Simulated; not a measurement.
The numbers below are computed, except where a source is named.
B2+, 3 electrons, occupied as [He] 2s1. Level of theory: Dirac Kohn-Sham, BLYP, spin-unpolarised, spherical densities, point nucleus (a radial shooting solver on a logarithmic mesh with Libxc functionals).

Normalised radial functions P(r) = r R(r) (large component), r in bohr:

r	2s1/2	2p1/2	2p3/2
0.01665	0.0851	0.0014	0.0014
0.01848	0.0936	0.0017	0.0017
0.02034	0.1020	0.0021	0.0020
0.02257	0.1119	0.0025	0.0025
0.02484	0.1218	0.0030	0.0030
0.02757	0.1332	0.0037	0.0037
0.03035	0.1445	0.0045	0.0044
0.03367	0.1576	0.0055	0.0054
0.03736	0.1716	0.0067	0.0066
0.04113	0.1852	0.0080	0.0079
0.04563	0.2007	0.0097	0.0097
0.05023	0.2157	0.0116	0.0116
0.05574	0.2325	0.0141	0.0141
0.06185	0.2498	0.0171	0.0171
0.06808	0.2660	0.0205	0.0204
0.07554	0.2836	0.0247	0.0246
0.08315	0.2996	0.0294	0.0293
0.09226	0.3164	0.0354	0.0353
0.1024	0.3321	0.0426	0.0425
0.1127	0.3452	0.0504	0.0503
0.125	0.3573	0.0603	0.0601
0.1376	0.3659	0.0710	0.0708
0.1527	0.3718	0.0844	0.0842
0.1681	0.3732	0.0988	0.0986
0.1865	0.3697	0.1168	0.1166
0.207	0.3599	0.1375	0.1373
0.2278	0.3444	0.1593	0.1590
0.2528	0.3197	0.1859	0.1857
0.2783	0.2890	0.2136	0.2133
0.3088	0.2464	0.2470	0.2467
0.3426	0.1935	0.2839	0.2837
0.3771	0.1355	0.3212	0.3209
0.4185	0.0629	0.3648	0.3644
0.4606	-0.0128	0.4076	0.4073
0.5111	-0.1030	0.4562	0.4559
0.5626	-0.1923	0.5025	0.5022
0.6243	-0.2934	0.5531	0.5528
0.6927	-0.3961	0.6027	0.6024
0.7625	-0.4889	0.6461	0.6459
0.8461	-0.5836	0.6886	0.6884
0.9314	-0.6617	0.7219	0.7217
1.033	-0.7325	0.7497	0.7496
1.147	-0.7846	0.7666	0.7665
1.262	-0.8126	0.7703	0.7702
1.401	-0.8187	0.7596	0.7596
1.542	-0.8009	0.7352	0.7353
1.711	-0.7573	0.6934	0.6935
1.898	-0.6916	0.6368	0.6369
2.089	-0.6155	0.5736	0.5738
2.318	-0.5223	0.4968	0.4970
2.552	-0.4325	0.4218	0.4220
2.832	-0.3373	0.3404	0.3405
3.117	-0.2565	0.2687	0.2689
3.459	-0.1806	0.1985	0.1986
3.838	-0.1195	0.1388	0.1389
4.224	-0.0769	0.0946	0.0946
4.687	-0.0444	0.0586	0.0587
5.16	-0.0249	0.0354	0.0354
5.725	-0.0123	0.0190	0.0190

2s1/2: eigenvalue -31.460 eV, 1 radial node at r = 0.454 bohr, <r> = 1.64 bohr, 90 % of the charge inside 2.54 bohr. 2p1/2 (empty): eigenvalue -25.567 eV, 0 radial nodes, <r> = 1.59 bohr, 90 % of the charge inside 2.59 bohr. 2p3/2 (empty): eigenvalue -25.560 eV, 0 radial nodes, <r> = 1.59 bohr, 90 % of the charge inside 2.59 bohr.

Run time: the calculation behind this needed 0.04 s on one thread (processor not recorded).
